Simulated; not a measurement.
Reactions of BrH6NSi2, SMILES `[SiH3]N[SiH2]Br`.

Isolated molecules relaxed with PBE0-D4/def2-TZVP; ΔE leaves out vibrations. CBS: MP2 limit from def2 TZ/QZ plus the TZ coupled-cluster correction, frozen cores. This one scheme is used for every species. DFT in def2-TZVPP. B3LYP here is the variant with VWN-RPA as its local correlation; programs differ in this. For Br, Ge, Mg, Se outer-core shells are correlated without core-valence functions, which leaves a few kJ/mol of doubt a bond. Scalar relativity is left out up to krypton. One conformer a species, not always the lowest.

```tsv
reaction	MP2/CBS(def2) (kcal/mol)	HF/CBS(def2) (kcal/mol)	B3LYP-D4 (kcal/mol)	CCSD(T)/CBS(def2) (kcal/mol)
`[SiH3]N[SiH2]Br` + `S[CH2][GeH2][Cl]` → `[Cl][GeH2][SiH2]Br` + `[SiH3]NCS`	32.7	30.2	27.0	30.2
`[SiH3]N[SiH2]Br` + CH₄ → `C[SiH2]Br` + `N[SiH3]`	17.7	17.7	17.8	17.2
`[SiH3]N[SiH2]Br` + H₂Se → `[SeH][SiH2]Br` + `N[SiH3]`	1.2	4.1	2.7	2.0
`[SiH3]N[SiH2]Br` + `OCF` → `FCO[SiH2]Br` + `N[SiH3]`	-5.2	-7.2	-5.5	-5.3
`[SiH3]N[SiH2]Br` + `C=[N][AlH][CH2]C` → `C=[N][AlH][SiH2]Br` + `CCN[SiH3]`	31.3	29.2	27.1	28.5
`[SiH3]N[SiH2]Br` + `[Cl][Mg][Cl]` → `[SiH3]N[SiH2]Cl` + `[Cl][Mg][Br]`	-2.6	-4.3	-3.0	-2.7
`[SiH3]N[SiH2]Br` + HCl → `[SiH3]N[SiH2]Cl` + HBr	-0.2	-1.5	-1.2	-0.5
`[SiH3]N[SiH2]Br` + `B[SiH](O)[SiH3]` → `B[SiH2]Br` + `O[SiH]([SiH3])N[SiH3]`	-0.2	-0.2	-0.1	-0.4
`[SiH3]N[SiH2]Br` + `[NH2][AlH2]` → `[AlH2][NH][SiH2]Br` + `N[SiH3]`	0.7	0.1	1.0	0.7
`[SiH3]N[SiH2]Br` + H–F → `F[SiH2]N[SiH3]` + HBr	-9.0	-15.4	-12.0	-10.5
```

Largest T1 diagnostic: 0.014, for `B[SiH](O)[SiH3]`.

Wall times of runs on species here (2 to 14 atoms): PBE0-D4/def2-TZVPP single point (26 runs), 0.15 to 10 s each on 2 to 4 threads, plus one NVIDIA H100 GPU for one of the runs; PBE0-D4/def2-TZVP vibrational analysis (23 runs), 1.2 s to 5 min each on 2 to 4 threads, plus one NVIDIA H100 GPU for one of the runs. They ran on various AMD EPYC, Arm Neoverse and Intel Xeon processors (where recorded). Some hosts and some GPUs were shared, so the times are rough. The program was a development build.
